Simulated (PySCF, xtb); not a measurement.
C3H7InO, SMILES C[O][InH][CH]=C. Other conformers were not sampled.

Harmonic wavenumbers (cm⁻¹) from GFN2-xTB run with xtb at its own minimum, in rising order: 16, 57, 81, 125, 141, 247, 280, 326, 399, 419, 471, 905, 940, 996, 1063, 1134, 1136, 1164, 1379, 1414, 1486, 1487, 1491, 1641, 2870, 2886, 2917, 2995, 3015, 3031.

Q: What does B3LYP-D3(BJ)/def2-SVP run with PySCF 2.14.0 give at its own minimum? (An estimate is asked for; the answer gives what the named calculation found.)

A: 30, 111, 125, 151, 176, 284, 347, 476, 482, 493, 509, 991, 996, 1042, 1133, 1171, 1192, 1253, 1414, 1472, 1474, 1479, 1642, 1812, 2929, 2978, 3019, 3100, 3131, 3205. Paired by order, the mean absolute difference is 72 cm⁻¹ and the zero-point energies are 52.2 and 55.2 kcal/mol.
